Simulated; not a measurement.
Program: an electronic-structure code.

input.yaml

```yaml
crystal:
  periodic: [false, false, false]
  atoms:
    - { symbol: Ta, position_ang: [-0.198898, 0.077914, -0.034545] }
    - { symbol: F, position_ang: [1.612696, 0.516974, -0.271802] }
    - { symbol: F, position_ang: [0.366159, -0.647496, 1.601408] }
    - { symbol: Cl, position_ang: [-0.417441, 0.315025, -2.370679] }
    - { symbol: O, position_ang: [-1.009663, 1.5969, 0.540799] }
    - { symbol: H, position_ang: [-1.499063, 2.36991, 0.773878] }
    - { symbol: Cl, position_ang: [-1.87455, -1.563726, -0.050292] }
    - { symbol: Br, position_ang: [1.759835, -2.777031, -0.947462] }
    - { symbol: H, position_ang: [2.905626, -1.956569, -0.902304] }
basis:
  gaussian: { orbitals: def2-SVP }
hamiltonian:
  xc: hf
neb:
  order_check: false
  images: 7
  f_tol: 0.03
  max_iterations: 8
  final_atoms:
    - { symbol: Ta, position_ang: [-0.32244984, -0.56435922, -0.13450665] }
    - { symbol: F, position_ang: [1.92058893, 0.39011312, -0.2432244] }
    - { symbol: F, position_ang: [0.38257109, -0.96213004, 1.55915731] }
    - { symbol: Cl, position_ang: [-0.41807284, 0.11351316, -2.3997384] }
    - { symbol: O, position_ang: [-0.65969823, 1.16867706, 0.39229655] }
    - { symbol: H, position_ang: [-0.57325281, 2.10799511, 0.44287014] }
    - { symbol: Cl, position_ang: [-2.36986885, -1.54541639, 0.09422008] }
    - { symbol: Br, position_ang: [1.12906483, -2.54394946, -0.91813074] }
    - { symbol: H, position_ang: [2.55581872, -0.23254233, -0.45394288] }
  initial_path:
    images:
      - { positions_ang: [[-0.198898, 0.077914, -0.034545], [1.612696, 0.516974, -0.271802], [0.366159, -0.647496, 1.601408], [-0.417441, 0.315025, -2.370679], [-1.009663, 1.5969, 0.540799], [-1.499063, 2.36991, 0.773878], [-1.87455, -1.563726, -0.050292], [1.759835, -2.777031, -0.947462], [2.905626, -1.956569, -0.902304]] }
      - { positions_ang: [[-0.14634669, 0.05853584, -0.02339002], [1.78185912, 0.37737883, -0.22251689], [0.29524092, -0.49305904, 1.68568756], [-0.33302766, 0.24601537, -2.39249503], [-0.99843688, 1.63960349, 0.42403223], [-1.47567351, 2.2467093, 0.8243634], [-1.72167867, -1.70162748, -0.03171034], [1.53082736, -2.69050105, -1.07021429], [2.71193701, -1.75115426, -0.85475562]] }
      - { positions_ang: [[-0.09379538, 0.03915768, -0.01223505], [1.95102224, 0.23778366, -0.17323178], [0.22432283, -0.33862208, 1.76996711], [-0.24861433, 0.17700575, -2.41431105], [-0.98721076, 1.68230699, 0.30726545], [-1.45228403, 2.12350861, 0.87484881], [-1.56880733, -1.83952897, -0.01312867], [1.30181972, -2.6039711, -1.19296658], [2.51824802, -1.54573952, -0.80720724]] }
      - { positions_ang: [[-0.04124406, 0.01977951, -0.00108007], [2.12018536, 0.09818849, -0.12394667], [0.15340475, -0.18418513, 1.85424667], [-0.16420099, 0.10799612, -2.43612708], [-0.97598464, 1.72501048, 0.19049868], [-1.42889454, 2.00030791, 0.92533421], [-1.415936, -1.97743045, 0.00545299], [1.07281209, -2.51744114, -1.31571887], [2.32455904, -1.34032479, -0.75965885]] }
      - { positions_ang: [[0.01130725, 0.00040135, 0.0100749], [2.28934847, -0.04140668, -0.07466156], [0.08248667, -0.02974817, 1.93852622], [-0.07978765, 0.03898649, -2.45794311], [-0.96475852, 1.76771397, 0.0737319], [-1.40550505, 1.87710721, 0.97581961], [-1.26306466, -2.11533194, 0.02403466], [0.84380445, -2.43091119, -1.43847116], [2.13087005, -1.13491005, -0.71211047]] }
      - { positions_ang: [[-0.07213202, -0.14078879, -0.02607049], [2.19715859, 0.06647327, -0.11680227], [0.15750777, -0.26284364, 1.843684], [-0.16435895, 0.05761816, -2.44339193], [-0.88849345, 1.61795474, 0.15337306], [-1.19744199, 1.93482918, 0.84258224], [-1.53976571, -1.97285305, 0.04158101], [0.91511954, -2.45917076, -1.30838606], [2.23710722, -0.90931812, -0.64756857]] }
      - { positions_ang: [[-0.15557129, -0.28197893, -0.06221587], [2.1049687, 0.17435322, -0.15894298], [0.23252888, -0.49593911, 1.74884177], [-0.24893025, 0.07624983, -2.42884076], [-0.81222838, 1.46819552, 0.23301423], [-0.98937893, 1.99255116, 0.70934487], [-1.81646676, -1.83037416, 0.05912737], [0.98643464, -2.48743033, -1.17830095], [2.34334438, -0.68372619, -0.58302668]] }
      - { positions_ang: [[-0.23901057, -0.42316907, -0.09836126], [2.01277881, 0.28223317, -0.20108369], [0.30754999, -0.72903457, 1.65399954], [-0.33350154, 0.09488149, -2.41428958], [-0.73596331, 1.31843629, 0.31265539], [-0.78131587, 2.05027313, 0.57610751], [-2.0931678, -1.68789528, 0.07667372], [1.05774974, -2.51568989, -1.04821585], [2.44958155, -0.45813426, -0.51848478]] }
      - { positions_ang: [[-0.32244984, -0.56435922, -0.13450665], [1.92058893, 0.39011312, -0.2432244], [0.38257109, -0.96213004, 1.55915731], [-0.41807284, 0.11351316, -2.3997384], [-0.65969823, 1.16867706, 0.39229655], [-0.57325281, 2.10799511, 0.44287014], [-2.36986885, -1.54541639, 0.09422008], [1.12906483, -2.54394946, -0.91813074], [2.55581872, -0.23254233, -0.45394288]] }
  n_images: 5
```

Command:

```bash
$ dft run input.yaml --threads 4 --pin off --max-ram 5120MiB --backend cpu --events-out ev --progress --plain --runs-dir out
```

Question: What happens when this is run?

Answer: The input was rejected before any iteration.

```
Error: YAML parse error: error: line 43 column 3: unknown field `n_images`, expected one of images, spring, climbing, order_check, relax_end_points, f_tol, exx_force_gate, max_iterations, max_displacement, density_extrapolation, optimiser, initial_path, freeze_fraction, magnetization_jump, magnetization_bend, levels_near_fermi, parallel_images, constraints, final_atoms
  --> <input>:43:3
   |
41 |       - { positions_ang: [[-0.23901057, -0.42316907, -0.09836126], …
42 |       - { positions_ang: [[-0.32244984, -0.56435922, -0.13450665], …
43 |   n_images: 5
   |   ^ unknown field `n_images`, expected one of images, spring, climbing, order_check, relax_end_points, f_tol, exx_force_gate, max_iterations, max_displacement, density_extrapolation, optimiser, initial_path, freeze_fraction, magnetization_jump, magnetization_bend, levels_near_fermi, parallel_images, constraints, final_atoms
```

Time and hardware: the run behind this (9 atoms in its input) lasted 0.03 s of wall time on 4 threads of Arm Neoverse N1. The host was shared with other jobs. The program was a development build.
